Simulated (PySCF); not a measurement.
Job file and geometry (Å, from GFN2-xTB) of an NMR shielding run on `C/C=C(/C)[B](C)[GeH3]`, C$_{5}$H$_{13}$BGe, PySCF, GIAO PBE0/pcSseg-1 NMR shielding, non-relativistic, gas phase; density fitting, a coarse starting grid and PySCF grid level 2 are the driver's defaults:

```
$ OMP_NUM_THREADS=1 python probes_run.py task.json out

{"job": {"kind": "nmr", "xc": "PBE0", "basis": "pcSseg-1"}, "charge": 0, "multiplicity": 1}
C     -1.103213     1.969775     0.922756
C     -1.486079     0.537480     0.786162
C     -0.782665    -0.421419     0.170807
C     -1.393771    -1.800782     0.064147
B      0.619861    -0.252245    -0.465840
C      0.943341    -0.960759    -1.833122
Ge     2.159992     0.672637     0.466978
H     -0.079769     2.150007     0.600015
H     -1.215223     2.287616     1.959157
H     -1.765525     2.591994     0.319225
H     -2.465499     0.302742     1.193513
H     -0.705905    -2.551894     0.449852
H     -1.596288    -2.043074    -0.977866
H     -2.326064    -1.864257     0.621399
H      1.722027    -0.452238    -2.401984
H      1.339227    -1.953949    -1.607109
H      0.086136    -1.108429    -2.487589
H      2.551549     2.007551    -0.104084
H      2.029589     0.971523     1.931043
H      3.463132    -0.071599     0.389504
```

Q: Write the output of this run.

A: 
```
coarse grid: 70632 points
cycle   1  E = -2299.2962891105  dE = -1.336e-01  |g| = 9.221e-01  |ddm| = 3.943e+00
cycle   2  E = -2299.2754029812  dE =  2.089e-02  |g| = 9.150e-01  |ddm| = 1.097e+00
cycle   3  E = -2299.3802974671  dE = -1.049e-01  |g| = 1.048e-01  |ddm| = 7.174e-01
cycle   4  E = -2299.3815758665  dE = -1.278e-03  |g| = 6.599e-02  |ddm| = 1.482e-01
cycle   5  E = -2299.3826958811  dE = -1.120e-03  |g| = 8.244e-03  |ddm| = 6.123e-02
cycle   6  E = -2299.3827127148  dE = -1.683e-05  |g| = 2.493e-03  |ddm| = 1.181e-02
cycle   7  E = -2299.3827141565  dE = -1.442e-06  |g| = 5.897e-04  |ddm| = 2.489e-03
final grid: 150128 points
cycle   8  E = -2299.3827549614  dE = -5.945e-08  |g| = 6.498e-04  |ddm| = 2.821e-03
cycle   9  E = -2299.3827549184  dE =  4.304e-08  |g| = 7.868e-04  |ddm| = 1.384e-03
cycle  10  E = -2299.3827550681  dE = -1.498e-07  |g| = 4.666e-05  |ddm| = 7.200e-04
cycle  11  E = -2299.3827550686  dE = -4.597e-10  |g| = 1.517e-05  |ddm| = 6.497e-05
converged SCF energy = -2299.3827550686

GIAO shielding tensors (ppm)
atom      isotropic    diamagn.    paramagn.     s11        s22        s33       span
  0 C      163.198     250.761     -87.563    150.759    155.816    183.020     32.261
  1 C       37.289     256.030    -218.742    -65.252     37.443    139.674    204.926
  2 C       30.876     260.611    -229.735    -78.267     19.049    151.846    230.112
  3 C      162.086     247.848     -85.762    141.778    160.247    184.233     42.455
  4 B        1.876     191.045    -189.170    -75.620    -43.989    125.236    200.857
  5 C      165.435     254.072     -88.637    135.594    173.868    186.844     51.250
  6 Ge    1697.000    2756.149   -1059.149   1593.359   1724.052   1773.588    180.229
  7 H       29.591      32.984      -3.393     23.704     28.919     36.148     12.444
  8 H       29.833      29.349       0.484     26.422     27.353     35.723      9.301
  9 H       29.842      29.495       0.346     26.325     27.431     35.769      9.444
 10 H       25.272      33.309      -8.037     22.458     24.648     28.711      6.253
 11 H       29.994      30.520      -0.525     26.238     28.743     35.002      8.763
 12 H       29.340      30.483      -1.143     25.013     28.877     34.128      9.114
 13 H       30.016      30.666      -0.649     26.288     29.092     34.669      8.382
 14 H       29.804      30.737      -0.933     25.533     30.455     33.425      7.892
 15 H       30.843      30.240       0.603     26.685     29.781     36.063      9.378
 16 H       30.099      31.983      -1.885     25.967     29.605     34.724      8.758
 17 H       28.235      29.641      -1.406     22.180     23.215     39.311     17.131
 18 H       28.622      30.171      -1.549     21.700     24.385     39.781     18.082
 19 H       28.519      29.691      -1.171     21.837     23.567     40.154     18.317
```

Relativistic effects, spin–orbit coupling among them, are left out; they matter for Ge and for the light atoms bonded to it.

Size and cost of the density-fitted run: 208 basis functions, 2.3 min wall time (110 s CPU) on 1 thread of an Intel Xeon, shared host; peak memory 1 GiB.
